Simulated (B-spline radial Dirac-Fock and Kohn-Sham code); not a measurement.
Scattering functions of Rn³⁵⁺

System: Rn³⁵⁺, configuration [Kr] 4d10 4f5.

Model: Dirac-Fock densities. Program: an atomic code on a B-spline grid. f₀ is the Fourier transform of the spherical electron density, S the Waller-Hartree incoherent function, and s = sin θ/λ.

```
s (Å⁻¹)      f₀       S
      0  51.000   0.000
   0.07  50.859   0.106
   0.08  50.816   0.139
    0.1  50.713   0.216
   0.12  50.588   0.310
   0.15  50.359   0.482
   0.18  50.080   0.690
   0.22  49.635   1.021
   0.27  48.966   1.515
   0.32  48.178   2.090
   0.39  46.895   3.015
   0.47  45.206   4.209
   0.57  42.833   5.846
   0.69  39.732   7.924
   0.83  35.979  10.373
   1.01  31.297  13.396
   1.22  26.473  16.633
   1.48  21.821  20.212
   1.79  18.090  23.963
   2.16  15.367  27.778
   2.62  13.073  31.555
   3.17  10.693  34.920
   3.84   8.194  37.919
```

f₀ starts at the number of electrons, 51, and has fallen to half at s ≈ 1.27 Å⁻¹. The sum of ⟨r²⟩ over the electrons is 3.905 bohr².

Values without a named source are computed, but for edge energies of neutral atoms, which are taken from tables.
